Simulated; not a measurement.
A made-up structure of CH$_{2}$BFSi, singlet:

```tsv
atom	x (Å)	y (Å)	z (Å)
F1	-1.1319	-2.7132	0.1162
Si2	-0.6945	-0.9966	-0.0111
C3	0.8979	0.0408	0.1681
B4	-0.3982	1.0667	-0.2083
H5	2.0726	0.2736	0.3659
H6	-0.7459	2.3287	-0.4309
```

It is relaxed with PBE-D4/def2-SVP and then PBE0-D4/def2-TZVP. Atoms count as bonded within 1.22 times the sum of their covalent radii (H–H: 0.88 Å). The end point is not checked to be a true minimum.

Task: Does its bonding change? (A judgement: the text doesn't fix the answer.)

Result: Computed: No: no bond forms or breaks.

Where it ends: The first stage lowers the energy by 1.36 eV in 8 steps. It ends as CH₂BFSi ([F][Si]1[BH][CH]1):
```
atom    x (Å)    y (Å)    z (Å)
  F1  -1.0104  -2.4227   0.1038
 Si2  -0.6200  -0.8899  -0.0098
  C3   0.8016   0.0365   0.1500
  B4  -0.3555   0.9524  -0.1859
  H5   1.8503   0.2445   0.3266
  H6  -0.6659   2.0792  -0.3847
```

Labels in which every atom is bracketed show which atoms are joined, not bond orders.

For scale, one of the runs: PBE0-D4/def2-TZVP relaxation, 142 basis functions, launched by `dft run in.yaml --threads 2 --pin off --events-out ev --progress --plain --max-ram 4352MiB`. Hardware: 2 CPU threads of an Arm Neoverse V2, shared host. Wall time about 17 s.
